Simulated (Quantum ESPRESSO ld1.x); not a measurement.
The numbers below are computed, except where a source is named.
All-electron atom: Ac2+ in [Rn] 5f1 (not the ground configuration). Code: ld1.x of Quantum ESPRESSO 7.5. Model: scalar-relativistic Kohn-Sham, LDA (Slater exchange, Perdew-Wang correlation), spin-polarised, spherical densities, point nucleus; open shells are filled with parallel spins first.

Unscreened Slater integrals over Kohn-Sham orbitals (eV). They are taken over the spin-up orbitals.

| integral | value |
|---|---|
| F0(5f,5f) | 12.816 |
| F2(5f,5f) | 6.0011 |
| F4(5f,5f) | 3.7863 |
| F6(5f,5f) | 2.7328 |
| F0(5f,6p) | 12.424 |
| F2(5f,6p) | 5.9836 |
| G2(5f,6p) | 4.8770 |
| G4(5f,6p) | 3.4141 |
| F0(5f,6s) | 13.869 |
| G3(5f,6s) | 4.7545 |
| F0(5f,5d) | 16.472 |
| F2(5f,5d) | 6.6903 |
| F4(5f,5d) | 4.0379 |
| G1(5f,5d) | 7.2288 |
| G3(5f,5d) | 4.3948 |
| G5(5f,5d) | 3.1076 |
| F0(6p,6p) | 12.333 |
| F2(6p,6p) | 6.7423 |
| F0(6p,6s) | 13.483 |
| G1(6p,6s) | 8.4071 |
| F0(6p,5d) | 15.071 |
| F2(6p,5d) | 4.9823 |
| G1(6p,5d) | 1.5624 |
| G3(6p,5d) | 1.4572 |
| F0(6s,6s) | 15.201 |
| F0(6s,5d) | 17.907 |
| G2(6s,5d) | 3.2484 |
| F0(5d,5d) | 25.379 |
| F2(5d,5d) | 13.439 |
| F4(5d,5d) | 9.1182 |

Derived for the open shells (J is the average intra-shell exchange parameter used in DFT+U). 5f: F4/F2 = 0.631, F6/F2 = 0.455, J = (286 F2 + 195 F4 + 250 F6)/6435 = 0.4876 eV.

Timing: the run behind this needed 0.97 s of wall time on one thread (processor not recorded).
